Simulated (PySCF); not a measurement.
Bonds: Si1-C3 1.870 Å, Si1-C7 1.871 Å, Si1-I11 2.471 Å. Si1 carries H2; C3 carries H4, H5, H6; C7 carries H8, H9, H10.

Rapidly exchanging positions averaged, scalar relativity only through the core potential, in vacuum, single conformer. Coordinates at the PBE0-D3(BJ)/def2-SVP level; σ from GIAO-B3LYP/pcSseg-1 (def2-TZVP on I); PySCF.

δ = σ(ref) − σ, references computed at the same level: 13C (σ = 179.24 ppm) and 1H (σ = 31.38 ppm) and 29Si (σ = 337.86 ppm) vs TMS.

```json
{"atoms": "C3/C7", "nucleus": "13C", "count": "2", "δ (ppm)": "5.6"}
{"atoms": "Si1", "nucleus": "29Si", "count": "1", "δ (ppm)": "?"}
{"atoms": "H2", "nucleus": "1H", "count": "1", "δ (ppm)": "5.23"}
{"atoms": "H4/H5/H6/H8/H9/H10", "nucleus": "1H", "count": "6", "δ (ppm)": "?"}
```

Complete the table.

Answers


- H4/H5/H6/H8/H9/H10: 0.56 ppm, hydrogen on a carbon bonded to Si
- Si1: 20.1 ppm, silicon bonded to 2 C, I, H

I is described by an effective core potential, so it has no shielding of its own here; spin–orbit effects on the atoms bonded to it, which can be large, are absent, and the values of these neighbours are rough. Shifts are as computed, not scaled to solution data. Of 1211 compounds with measured shifts, 218 miss one by over three times the rms of a fit or turn the order of signals round; such compounds aren't used in these exercises.

The B3LYP/pcSseg-1 I:def2-TZVP NMR shielding run behind this (11 atoms in its input) took 13 s (wall time) on one thread (processor not recorded).
